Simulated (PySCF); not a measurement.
Compound: C2H8AlAsO.
Geometry (PBE0-D3(BJ)/def2-SVP, Å), atoms numbered from 1 in this order:
```xyz
13
C2H8AlAsO angstrom
C     -1.8251    1.0623   -0.3329
C     -1.2894    0.1933    0.7873
O      0.0854   -0.0174    0.6640
Al     1.1310   -1.1710   -0.0203
As     3.5005   -0.7625    0.2690
H     -1.2739    2.0139   -0.3760
H     -2.8924    1.2867   -0.1817
H     -1.7177    0.5602   -1.3079
H     -1.4827    0.6839    1.7585
H     -1.8393   -0.7685    0.8061
H      0.5166   -2.4648   -0.7126
H      3.7739   -1.3017   -1.1337
H      3.3266    0.6685   -0.2300
```

The calculation used PySCF 2.14.0, PBE0-D3(BJ)/def2-SVP geometry optimisation, gas phase.

Question: Which atoms are bound to Al4, and at what distances?

Answer: 3 atoms: H11 1.591 Å, O3 1.701 Å, As5 2.422 Å. The nearest atom not counted as bound is H12, at 2.87 Å (others tie with it).

Question: List the angles at Al4.

Answer: 
```json
{"angle": "As5–Al4–H11", "degrees": "124.5", "distance of the outer atoms (Å)": "3.57"}
{"angle": "O3–Al4–H11", "degrees": "119.3", "distance of the outer atoms (Å)": "2.84"}
{"angle": "O3–Al4–As5", "degrees": "116.0", "distance of the outer atoms (Å)": "3.52"}
```

Question: What is the shape at Al4?

Answer: Planar: angles 124.5°, 119.3° and 116.0°, sum 359.9°, 0.04 Å off the plane of its three neighbours.

Question: What are the other bond lengths?

Answer: C1–C2 1.516 Å; C2–O3 1.396 Å; C1–H6, C1–H7, C1–H8 1.101 Å; C2–H9, C2–H10 1.107 Å; As5–H12, As5–H13 1.526 Å.

Question: Give some angles away from the centre.

Answer: C1–C2–O3 111.7°, C2–O3–Al4 138.0°.

Question: What are the rotational constants (commonest isotopes, rigid rotor)?

Answer: A = 8767, B = 742.0, C = 724.8 MHz: a near-prolate asymmetric top.

Point group: C1 (no symmetry element, even within 0.4 Å). Charge 0, singlet. Whether it is a minimum is left open (no frequencies).

On an Intel Xeon Platinum 8488C with one thread, on a shared host, this took 2.3 min and 0.56 GiB of memory at its peak. This is the geometry optimisation.

One conformer stands for the species.
